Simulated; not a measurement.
Gas-phase electronic energies from the program, PBE0-D4/def2-TZVP geometries. CCSD(T)/CBS adds triple-zeta CCSD(T) − MP2 to the extrapolated MP2 energy (def2 sets, frozen cores). This one scheme is used for every species. DFT in def2-TZVPP. Each species was taken in one conformer, which may not be the lowest.

Reaction (redistribution): `OBO` + `CCC[SiH2]S` → `OBS` + `CCC[SiH2]O`

Problem. Is it downhill or uphill in electronic energy at CCSD(T)/CBS, and by how much? (An estimate is asked.)

Solution. The calculation gave: Uphill: ΔE = +0.41 eV.

Problem. What do these levels give: B2PLYP, PBE, HF/def2-TZVPP, SCS-MP2/def2-TZVPP, CCSD(T)/def2-TZVPP, MP2/CBS(def2)? (An estimate is asked.)

Solution. Computed: B2PLYP 0.41, PBE 0.44, HF/def2-TZVPP 0.42, SCS-MP2/def2-TZVPP 0.39, CCSD(T)/def2-TZVPP 0.41, MP2/CBS(def2) 0.42 eV.

Largest T1 diagnostic among the species: 0.013.

Wall time of a run on species here: PBE0-D4/def2-TZVP vibrational analysis, 20 s. It ran on 2 threads (processor not recorded). Development build of the program.
